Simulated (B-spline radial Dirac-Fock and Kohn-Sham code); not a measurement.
X-ray lines that fill the M4 vacancy in Pa⁺

System: the Pa⁺ ion in the configuration [Rn] 5f2 7s2.

Level of theory: independent-particle radiative and Coulomb Auger rates from relativistic LDA hole-state orbitals, with Dirac-Fock energies; a radial finite-basis atomic code.

```tsv
line	multipole	energy (eV)	width (meV)	share (%)
M4-N2	E1	2381.2	6.57	3.95
M4-N3	E1	2598.3	0.591	0.355
M4-N6	E1	3242.8	155	93.4
M4-O2	E1	3362.3	1.50	0.899
M4-O3	E1	3412.2	0.136	0.0814
M4-P2	E1	3583.2	0.269	0.162
M4-O6	E1	3610.4	1.89	1.13
```

The listed lines hold 100.0 % of the radiative rate. The radiative width is 0.167 eV in the length form and 0.168 eV in the velocity form; the two differ because the transition energies are not eigenvalue differences of the potential that gave the orbitals.

Values without a named source are computed, but for edge energies of neutral atoms, which are taken from tables.
